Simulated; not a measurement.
Sg, 106 electrons, occupied as [Rn] 5f14 6d3 7s2 7d1 (not the ground configuration).

All-electron calculation, scalar-relativistic Kohn-Sham, BLYP, spin-polarised, spherical densities, point nucleus; open shells are filled with parallel spins first (spin-orbit coupling, left out, can overturn this in heavy ions). Program: a radial shooting solver on a logarithmic mesh with Libxc functionals.

Energy parts (hartree):
| part | energy |
|---|---|
| total | -40535.6390 |
| kinetic | 51913.4026 |
| electron-nucleus | -106487.5686 |
| Hartree | 14655.1115 |
| exchange-correlation | -616.5844 |

Orbitals (lengths in bohr, moments of r in powers of bohr; r(max) is where P^2 peaks):
orbital  occ.  eigenvalue (hartree)      <r^2>   <1/r>    r(max)      <r>
1s up       1             -6120.727  0.0001685   165.8  0.006025  0.01081
1s down     1             -6120.727  0.0001685   165.8  0.006025  0.01081
2s up       1             -1213.482   0.002473   39.04   0.03796  0.04540
2s down     1             -1213.480   0.002473   39.04   0.03796  0.04539
2p up       3             -941.0263   0.002455   29.09   0.03433  0.04466
2p down     3             -941.0241   0.002455   29.09   0.03432  0.04466
3s up       1             -319.9159    0.01599   14.05    0.1090   0.1180
3s down     1             -319.9152    0.01599   14.05    0.1090   0.1180
3p up       3             -246.7004    0.01854   11.35    0.1161   0.1263
3p down     3             -246.6997    0.01854   11.35    0.1161   0.1263
3d up       5             -197.8971    0.01569   10.31   0.09577   0.1159
3d down     5             -197.8956    0.01569   10.31   0.09577   0.1159
4s up       1             -88.40588    0.07190   6.147    0.2417   0.2524
4s down     1             -88.40399    0.07190   6.147    0.2417   0.2524
4p up       3             -64.70794    0.08875   5.114    0.2667   0.2796
4p down     3             -64.70625    0.08875   5.114    0.2667   0.2796
4d up       5             -46.11228    0.09572   4.596    0.2692   0.2887
4d down     5             -46.11025    0.09571   4.596    0.2692   0.2887
4f up       7             -28.05452    0.08822   4.249    0.2283   0.2762
4f down     7             -28.05262    0.08821   4.249    0.2283   0.2762
5s up       1             -21.61327     0.2845   2.880    0.4862   0.5045
5s down     1             -21.60862     0.2846   2.880    0.4862   0.5045
5p up       3             -13.88160     0.3767   2.390    0.5516   0.5794
5p down     3             -13.87760     0.3767   2.389    0.5516   0.5794
5d up       5              -7.31261     0.4967   2.023    0.6104   0.6618
5d down     5              -7.30869     0.4963   2.023    0.6104   0.6616
5f up       7              -1.30849     0.8878   1.518    0.7036   0.8646
5f down     7              -1.29694     0.8762   1.524    0.7032   0.8598
6s up       1              -3.58081      1.298   1.248    0.9955    1.079
6s down     1              -3.55857      1.288   1.253    0.9938    1.075
6p up       3              -1.71360      2.110  0.9483     1.220    1.370
6p down     3              -1.67050      2.087  0.9553     1.214    1.363
6d up       3              -0.34313      5.400  0.5939     1.709    2.152
6d down     0              -0.28897      5.735  0.5850     1.705    2.205
7s up       1              -0.43072      8.592  0.4559     2.422    2.766
7s down     1              -0.38732      9.119  0.4424     2.456    2.845
7d up       1              -0.02359      125.4  0.1141     9.159    10.51

The highest occupied level is 7d up at -0.642 eV. The configuration is held as typed, so some empty levels lie below it. Summed over all electrons, <r^2> = 197.8 bohr^2, which gives a Langevin (diamagnetic) susceptibility term of -157 x 10^-6 cm^3/mol. The density falls to 0.001 e/bohr^3 at r = 4.52 bohr.

Run time: the calculation behind this took 0.82 s of wall time on one thread (processor not recorded).
